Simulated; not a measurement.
`[NH2][SbH][SiH3]` + `CSBO` → `CSBO[SiH3]` + `[NH2][SbH2]`  (cleavage of the Si–Sb bond)

Program: an electronic-structure code. Geometries: PBE0-D4/def2-TZVP. ΔE: electronic, gas phase. CCSD(T)/CBS is the MP2 limit (def2-TZVPP, def2-QZVPP) plus CCSD(T) − MP2 in def2-TZVPP, frozen cores. DFT in def2-TZVPP. def2 core potentials past Kr. For Sb outer-core shells are correlated without core-valence functions, which leaves a few kJ/mol of doubt a bond. Each species was taken in one conformer, which may not be the lowest.

| level | ΔE (kJ/mol) | difference from CCSD(T)/CBS |
| --- | --- | --- |
| r2SCANh-D4 | -55.1 | 2.4 |
| CAM-B3LYP-D4 | -67.4 | -9.9 |
| PBE-QIDH | -54.2 | 3.3 |
| revPBE | -35.1 | 22.4 |
| r2SCAN | -54.1 | 3.4 |
| PBE0 | -43.6 | 13.9 |
| BHLYP | -69.7 | -12.2 |
| LC-ωPBE | -54.0 | 3.5 |
| MP2/def2-SVP | -54.2 | 3.3 |
| CCSD/def2-SVP | -54.1 | 3.4 |
| SCS-MP2/def2-TZVPP | -68.2 | -10.7 |
| CCSD(T)/def2-TZVPP | -61.7 | -4.2 |
| SCS-MP2/def2-QZVPP | -66.4 | -8.9 |
| HF/CBS(def2) | -85.4 | -27.9 |
| MP2/CBS(def2) | -57.5 | 0.0 |
| CCSD/CBS(def2) | -60.7 | -3.2 |
| CCSD(T)/CBS | -57.5 | 0 |

(1) What do rigid-rotor, harmonic-oscillator terms from PBE0-D4/def2-TZVP frequencies (298.15 K, 1 bar) make of the CCSD(T)/CBS value? (Estimate.)

Largest T1 diagnostic among the species: 0.014.

Answers

(1) The program gave: ΔZPE = -7.1 kJ/mol, ΔH = -65.1 kJ/mol, ΔS = -1 J/(mol·K), ΔG = -64.9 kJ/mol. Modes under 50 cm⁻¹ make the entropy rough.

From BLYP to BHLYP (50 % exact exchange), in def2-TZVPP and without D4, ΔE moves by −15.7 kJ/mol. At CCSD(T), def2-SVP lies +5.4 kJ/mol from the extrapolated value and def2-TZVPP −4.2 kJ/mol. In def2-TZVPP, CCSD(T) changes the Hartree–Fock value by +21.7 kJ/mol (the triples alone add +3.2 kJ/mol) and MP2 changes it by +21.7 kJ/mol.

CCSD(T)/CBS has its own doubt, a few kJ/mol and more with outer-core shells, so smaller differences from it don't rank the levels.

Wall-clock times of runs on species here (6 to 12 atoms): LC-wPBE/def2-TZVPP single point (4 runs), 1.3 to 6 s each; CAM-B3LYP-D4/def2-TZVPP single point (4 runs), 1.5 to 7.5 s each; B3LYP-D4/def2-TZVPP single point (4 runs), 1.6 to 10 s each; r2SCANh-D4/def2-TZVPP single point (4 runs), 2.1 to 9 s each; PBE0-D4/def2-TZVP relaxation (4 runs), 15 to 72 s each; PBE0-D4/def2-TZVP vibrational analysis (4 runs), 32 s to 4.4 min each. They ran on 2 to 4 threads of various Arm Neoverse and Intel Xeon processors. The hosts were shared, and the program was a development build.
